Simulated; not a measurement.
Consider the ligand exchange at the Al–N bond: `C=[N][AlH][NH2]` + NH₃ → `[NH2][AlH][NH2]` + `C=N`.

Calculated with an electronic-structure code (gas phase, PBE0-D4/def2-TZVP geometries, no zero-point term in ΔE). CCSD(T)/CBS adds triple-zeta CCSD(T) − MP2 to the extrapolated MP2 energy (def2 sets, frozen cores). This one scheme is used for every species. Each species was taken in one conformer, which may not be the lowest.

`C=[N][AlH][NH2]`:

Cartesian coordinates in Å:
```
C 1.170 -1.210 1.358
N 0.429 -0.394 0.788
Al -0.621 0.780 0.021
N -0.840 0.728 -1.731
H 2.245 -1.025 1.523
H 0.808 -2.179 1.740
H -1.354 1.861 0.901
H -0.409 0.071 -2.360
H -1.427 1.368 -2.240
```

NH₃:

```xyz
4

N     0.241   -0.116   -0.089
H     0.188   -0.086    0.922
H     0.136    0.835   -0.420
H    -0.565   -0.634   -0.414
```

`[NH2][AlH][NH2]`:

Z-matrix (Å, degrees):
```
N
Al 1 1.769
H 1 1.007 2 123.5
H 1 1.006 2 126.5 3 180.0
N 2 1.769 1 120.4 3 -180.0
H 2 1.580 1 119.8 3 0.0
H 5 1.006 2 126.5 1 0.0
H 5 1.007 2 123.5 1 -180.0
```

`C=N`:

```xyz
5

C     0.009   -0.137    0.365
N     0.163    0.773   -0.494
H    -0.326   -1.157    0.145
H     0.219    0.087    1.413
H    -0.066    0.434   -1.429
```

| species | CCSD(T)/CBS(def2) energy (Eh) |
| --- | --- |
| `C=[N][AlH][NH2]` | -392.51195 |
| NH₃ | -56.50880 |
| `[NH2][AlH][NH2]` | -354.50518 |
| `C=N` | -94.52360 |

(1) Work out ΔE.

Largest T1 diagnostic among the species: 0.013.

## Answers

(1) ΔE = (-354.50518) + (-94.52360) − (-392.51195) − (-56.50880) = -0.00803 Eh = -21.1 kJ/mol.

Leaving LDA and LC-ωPBE aside and taking each functional with its dispersion term where it has one, the values, not all of them listed here, spread over 6.2 kJ/mol, from ωB97X-V to BLYP-D4.

Wall-clock times of runs on species here (4 to 9 atoms): PBE0-D4/def2-TZVP relaxation (4 runs), 2.4 to 24 s each; PBE0-D4/def2-TZVP vibrational analysis (4 runs), 7.5 s to 2 min each. They ran on 2 to 4 threads of various AMD EPYC, Arm Neoverse and Intel Xeon processors (where recorded). Some hosts were shared, so the times are rough. The program was a development build.
